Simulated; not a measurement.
Reactions of CH3FO2W, SMILES `[CH3][W](=[O])(=[O])[F]`.

Calculated with an electronic-structure code (gas phase, PBE0-D4/def2-TZVP geometries, no zero-point term in ΔE). CBS: MP2 limit from def2 TZ/QZ plus the TZ coupled-cluster correction, frozen cores. This one scheme is used for every species. Functionals use def2-TZVPP. Elements past krypton have def2 core potentials. For Sb, Sn, W outer-core shells are correlated without core-valence functions, which leaves a few kJ/mol of doubt a bond. Each species was taken in one conformer, which may not be the lowest.

```tsv
reaction	CCSD/CBS(def2) (kJ/mol)	HF/CBS(def2) (kJ/mol)	MP2/CBS(def2) (kJ/mol)	PBE0-D4 (kJ/mol)	CCSD(T)/CBS(def2) (kJ/mol)
`[CH3][W](=[O])(=[O])[F]` + `CBOCN` → `[NH2][W](=[O])(=[O])[F]` + `CBOCC`	-106	-108	-109	-106	-106
`[CH3][W](=[O])(=[O])[F]` + NH₃ → `[NH2][W](=[O])(=[O])[F]` + CH₄	-85	-93	-87	-89	-85
`[CH3][W](=[O])(=[O])[F]` + dimethylamine → `C[N](C)[W](=[O])(=[O])[F]` + CH₄	-105	-94	-119	-106	-110
`[CH3][W](=[O])(=[O])[F]` + CH₄ → `[CH3][W]([CH3])(=[O])=[O]` + H–F	146	169	143	151	145
`[CH3][W](=[O])(=[O])[F]` + `[NH2][SbH][SH]` → `[CH3][W]([NH2])(=[O])=[O]` + `[F][SbH][SH]`	-12	-11	-8	-8	-11
`[CH3][W](=[O])(=[O])[F]` + HCl → `[O]=[W](=[O])([F])[Cl]` + CH₄	-121	-129	-141	-129	-125
`[CH3][W](=[O])(=[O])[F]` + `C=CF` → `[O]=[W](=[O])([F])[F]` + propene	-154	-160	-165	-155	-155
`[CH3][W](=[O])(=[O])[F]` + CH₃OH → `C[O][W](=[O])(=[O])[F]` + CH₄	-116	-129	-122	-121	-118
`[CH3][W](=[O])(=[O])[F]` + H–F → `[O]=[W](=[O])([F])[F]` + CH₄	-115	-139	-116	-125	-116
`[CH3][W](=[O])(=[O])[F]` + `C=[CH][SnH2][CH3]` → `[CH3][W]([CH3])(=[O])=[O]` + `C=[CH][SnH2][F]`	67	61	70	71	68
```

Largest T1 diagnostic: 0.023, for `[CH3][W]([CH3])(=[O])=[O]`.

Wall times of runs on species here (2 to 14 atoms): PBE0-D4/def2-TZVPP single point (22 runs), 0.15 to 4.9 s each on 2 to 4 threads, plus one NVIDIA H100 GPU for one of the runs; PBE0-D4/def2-TZVP vibrational analysis (21 runs), 1.2 s to 5 min each on 2 to 4 threads, plus one NVIDIA H100 GPU for one of the runs. They ran on various AMD EPYC, Arm Neoverse and Intel Xeon processors (where recorded). Some hosts and some GPUs were shared, and the program was a development build.
